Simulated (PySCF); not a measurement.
Choosing a molecule for a target property.

All species are isolated and taken at one optimised geometry, non-relativistic unless stated. Electronic properties by PySCF.

The conformers computed, where there is a choice (atom-mapped SMILES and torsion angles):
- `[CH3:1][S:2][SiH2:3]/[CH:4]=[CH:5]/[SiH3:6]`: C1–S2–Si3–C4 -56°, S2–Si3–C4–C5 101°
- `[CH3:1][O:2][Si:3]1([NH2:4])[CH2:5][CH2:6][CH2:7]1`: C1–O2–Si3–N4 41°, H–N4–Si3–O2 42°, H–N4–Si3–O2 179°
- `[CH3:1][CH2:2][CH2:3]/[CH:4]=[N:5]\[SiH2:6][OH:7]`: C1–C2–C3–C4 65°, C2–C3–C4–N5 -117°, C4–N5–Si6–O7 136°, H–O7–Si6–N5 39°
- `[CH2:1]=[CH:2][CH2:3][CH:4]=[C:5]=[S:6]`: C1–C2–C3–C4 -114°, C2–C3–C4–C5 -109°
- `[CH3:1][CH2:2][S:3][C@H:4]([CH3:5])[CH2:6][CH3:7]`: C1–C2–S3–C4 -79°, C2–S3–C4–C5 -94°, S3–C4–C6–C7 -67°
- `[Cl:1][CH2:2][CH2:3][C:4]([Cl:5])([Cl:6])[Cl:7]`: Cl1–C2–C3–C4 180°, C2–C3–C4–Cl5 -60°
- `[CH2:1]=[N:2][C@H:3]([CH3:4])[CH2:5][CH2:6][CH3:7]`: C1–N2–C3–C4 -119°, N2–C3–C5–C6 -68°, C3–C5–C6–C7 -179°
- `[CH3:1][NH:2][CH2:3][C@@H:4]1[CH2:5][C@H:6]1[CH3:7]`: C1–N2–C3–C4 178°, N2–C3–C4–C5 147°
- `[CH2:1]=[N:2][Si@H:3]([CH3:4])[O:5][CH2:6][CH3:7]`: C1–N2–Si3–C4 -7°, N2–Si3–O5–C6 -57°, Si3–O5–C6–C7 73°
- `[CH2:1]=[CH:2][SiH2:3][S:4][SiH2:5][CH3:6]`: C1–C2–Si3–S4 -166°, C2–Si3–S4–Si5 -179°, Si3–S4–Si5–C6 180°

Question: Wanted: electronic spatial extent ⟨r²⟩ about the centre of nuclear charge above 1800 bohr² (PBE0/def2-SVPD) and static isotropic polarisability above 84 au (PBE0/def2-SVPD), at GFN2-xTB geometries. Which candidate meets both?
A. `CS[SiH2]/C=C/[SiH3]`
B. `CO[Si]1(N)CCC1`
C. `C=CCC=C=S`
D. `CCC/C=N\[SiH2]O`
E. `CCS[C@H](C)CC`
F. `ClCCC(Cl)(Cl)Cl`

Answer: F. Computed values:
```csv
species,electronic spatial extent ⟨r²⟩ about the centre of nuclear charge,static isotropic polarisability
CO[Si]1(N)CCC1,1013 bohr²,82.2 au
C=CCC=C=S,1116 bohr²,87.8 au
CCS[C@H](C)CC,1177 bohr²,95.8 au
CCC/C=N\[SiH2]O,1282 bohr²,86.1 au
CS[SiH2]/C=C/[SiH3],1722 bohr²,115.3 au
ClCCC(Cl)(Cl)Cl,1828 bohr²,92.6 au
```

Question: Wanted: lowest singlet excitation below 4.4 eV (TDDFT PBE0/def2-SVPD) and smallest rotational constant below 1.3 GHz (GFN2-xTB), at GFN2-xTB geometries. Which candidate meets both?
A. `[C@@H]1(C)C[C@H]1CNC`
B. `CS[SiH2]/C=C/[SiH3]`
C. `CCC/C=N\[SiH2]O`
D. `CO[Si]1(N)CCC1`
E. `C=N[C@H](C)CCC`

Answer: C. Computed values:
```csv
species,lowest singlet excitation,smallest rotational constant
CCC/C=N\[SiH2]O,4.23 eV,0.956 GHz
CS[SiH2]/C=C/[SiH3],4.51 eV,0.659 GHz
C=N[C@H](C)CCC,4.93 eV,1.203 GHz
[C@@H]1(C)C[C@H]1CNC,5.92 eV,1.146 GHz
CO[Si]1(N)CCC1,6.21 eV,1.384 GHz
```

Question: Wanted: dipole moment above 1.3 D (PBE0/def2-SVPD) and HOMO energy above -6.8 eV (PBE0/def2-SVPD), at GFN2-xTB geometries. Which candidate meets both?
A. `CO[Si]1(N)CCC1`
B. `CS[SiH2]/C=C/[SiH3]`
C. `ClCCC(Cl)(Cl)Cl`
D. `O(CC)[Si@H](N=C)C`
E. `CNC[C@@H]1C[C@H]1C`
F. `C=C[SiH2]S[SiH2]C`

Answer: B. Computed values:
```
            species  dipole moment  HOMO energy
    ClCCC(Cl)(Cl)Cl         0.19 D     -8.78 eV
  C=C[SiH2]S[SiH2]C         0.57 D     -7.10 eV
 CNC[C@@H]1C[C@H]1C         0.80 D     -6.36 eV
  O(CC)[Si@H](N=C)C         1.11 D     -6.87 eV
     CO[Si]1(N)CCC1         1.47 D     -6.98 eV
CS[SiH2]/C=C/[SiH3]         1.71 D     -6.75 eV
```

Question: Wanted: lowest triplet excitation (Tamm–Dancoff) between 3.5 eV and 3.8 eV (TDA PBE0/def2-SVPD) and HOMO–LUMO gap below 7.3 eV (PBE0/def2-SVPD), at GFN2-xTB geometries. Which candidate meets both?
A. `CCC/C=N\[SiH2]O`
B. `C=N[Si@H](C)OCC`
C. `CNC[C@@H]1C[C@H]1C`
D. `CO[Si]1(N)CCC1`
E. `C=CCC=C=S`
F. `[C@H](C)(SCC)CC`
G. `CS[SiH2]/C=C/[SiH3]`

Answer: A. Computed values:
```csv
species,lowest triplet excitation (Tamm–Dancoff),HOMO–LUMO gap
C=CCC=C=S,2.05 eV,4.20 eV
C=N[Si@H](C)OCC,3.30 eV,6.00 eV
CCC/C=N\[SiH2]O,3.66 eV,6.22 eV
CS[SiH2]/C=C/[SiH3],4.03 eV,5.59 eV
[C@H](C)(SCC)CC,4.85 eV,6.80 eV
CNC[C@@H]1C[C@H]1C,5.69 eV,7.25 eV
CO[Si]1(N)CCC1,5.99 eV,7.35 eV
```

Cost: 10 timed runs behind this (TDDFT PBE0/def2-SVPD; inputs of 11 to 21 atoms) took 20 s to 1.8 min of wall time each (median 51 s), on one thread of various Arm Neoverse and Intel Xeon processors (where recorded). Some hosts were shared with other jobs.
